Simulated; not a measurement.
The numbers below are computed, except where a source is named.
All-electron atom: the mendelevium ion Md+ in [Rn] 5f12 6d0.5 7s1.5 (fractional occupations, a model configuration).

Code: a radial shooting solver on a logarithmic mesh with Libxc functionals. Model: Dirac Kohn-Sham, PBE, spin-unpolarised, spherical densities, point nucleus; open shells are shared between the two j in proportion to 2j + 1.

Energy parts (eV):
total: -975733.96
kinetic: 1275847.90
electron-nucleus: -2593590.90
Hartree: 357581.51
exchange-correlation: -15572.47

Orbitals (lengths in bohr, moments of r in powers of bohr; <r^-3> diverges for s and p1/2; r(90%) holds 90 % of the orbital's charge):
orbital,occ.,eigenvalue (eV),r(90%),<r^2>,<r^4>,<r^-3>
1s1/2,2,-146255.0,0.0221,0.0001977,1.161e-07,-
2s1/2,2,-28342.61,0.0775,0.002867,0.00001496,-
2p1/2,2,-27388.87,0.0665,0.001932,8.313e-06,-
2p3/2,4,-21218.76,0.0819,0.003089,0.00001881,49870
3s1/2,2,-7366.537,0.188,0.01867,0.0005327,-
3p1/2,2,-6937.127,0.181,0.01662,0.0004446,-
3p3/2,4,-5480.634,0.209,0.02264,0.0008033,12900
3d3/2,4,-4834.941,0.186,0.01678,0.0004958,2317
3d5/2,6,-4558.011,0.194,0.01835,0.0005825,1678
4s1/2,2,-1982.139,0.393,0.08501,0.01034,-
4p1/2,2,-1784.291,0.393,0.08389,0.01030,-
4p3/2,4,-1387.104,0.448,0.1094,0.01736,3584
4d3/2,4,-1083.519,0.449,0.1062,0.01726,616.7
4d5/2,6,-1013.598,0.464,0.1139,0.01977,432.9
4f5/2,6,-613.5661,0.456,0.1025,0.01815,112.8
4f7/2,8,-594.0266,0.463,0.1060,0.01936,104.2
5s1/2,2,-466.1603,0.783,0.3457,0.1667,-
5p1/2,2,-384.4148,0.813,0.3681,0.1922,-
5p3/2,4,-280.6221,0.929,0.4806,0.3285,930.2
5d3/2,4,-163.1304,1.03,0.5773,0.4994,137.9
5d5/2,6,-147.8389,1.08,0.6231,0.5834,94.82
6s1/2,2,-73.3925,1.73,1.660,3.976,-
6p1/2,2,-48.7860,1.95,2.062,6.366,-
6p3/2,4,-32.4028,2.37,2.990,13.67,134.8
5f5/2,5.14286,-18.7507,1.64,1.291,3.550,13.72
5f7/2,6.85714,-16.4982,1.70,1.390,4.248,12.22
7s1/2,1.5,-10.9113,4.76,12.13,220.8,-
6d3/2,0.2,-8.3909,4.09,8.048,120.0,7.872
6d5/2,0.3,-7.5692,4.39,9.270,159.1,4.891

The highest occupied level is 6d5/2 at -7.569 eV. Summed over all electrons, <r^2> = 71.27 bohr^2, which gives a Langevin (diamagnetic) susceptibility term of -56.4 x 10^-6 cm^3/mol.

Run time: the calculation behind this took 0.26 s of wall time on one thread (processor not recorded).
